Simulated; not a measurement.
`O=C=[N][SnH2][Cl]` + NH₃ → `[NH2][SnH2][Cl]` + `N=C=O`  (ligand exchange at the Sn–N bond)

Computed with an electronic-structure code on PBE0-D4/def2-TZVP structures; ΔE is electronic, products minus reactants. CCSD(T)/CBS is the MP2 limit (def2-TZVPP, def2-QZVPP) plus CCSD(T) − MP2 in def2-TZVPP, frozen cores. This one scheme is used for every species. Functionals use def2-TZVPP. def2 core potentials past Kr. For Sn outer-core shells are correlated without core-valence functions, which leaves a few kJ/mol of doubt a bond. Each species was taken in one conformer, which may not be the lowest.

Is it downhill or uphill in electronic energy at CCSD(T)/CBS, and by how much? (Estimate.)

The program gave: Uphill: ΔE = +46.2 kJ/mol.

What do these levels give: PBE-D4, r2SCAN-D4, ωB97X-V, B2PLYP, PBE0, HF/def2-TZVPP, SCS-MP2/def2-TZVPP, CCSD/def2-TZVPP, CCSD(T)/def2-TZVPP, SCS-MP2/def2-QZVPP, HF/CBS(def2), MP2/CBS(def2)? (Estimate.)

Computed: PBE-D4 36.0, r2SCAN-D4 40.3, ωB97X-V 44.1, B2PLYP 43.5, PBE0 40.3, HF/def2-TZVPP 56.8, SCS-MP2/def2-TZVPP 48.7, CCSD/def2-TZVPP 47.7, CCSD(T)/def2-TZVPP 46.5, SCS-MP2/def2-QZVPP 48.7, HF/CBS(def2) 57.5, MP2/CBS(def2) 47.8 kJ/mol.

Largest T1 diagnostic among the species: 0.018.

From PBE to PBE0 (25 % exact exchange), in def2-TZVPP and without D4, ΔE moves by +6.2 kJ/mol. In def2-TZVPP, CCSD(T) changes the Hartree–Fock value by −10.4 kJ/mol (the triples alone add −1.2 kJ/mol) and MP2 changes it by −8.7 kJ/mol.

Wall times of runs on species here (4 to 7 atoms): PBE0-D4/def2-TZVPP single point (4 runs), 0.46 to 2.1 s each on 2 to 4 threads; wB97X-V/def2-TZVPP single point (4 runs), 1.9 to 6 s each on 2 to 4 threads; MP2/def2-QZVPP single point, 4.5 s on 4 threads; PBE0-D4/def2-TZVP vibrational analysis (3 runs), 7.5 to 39 s each on 2 to 4 threads. The processor was AMD EPYC 7R13 (where recorded). Some hosts were shared, and the program was a development build.
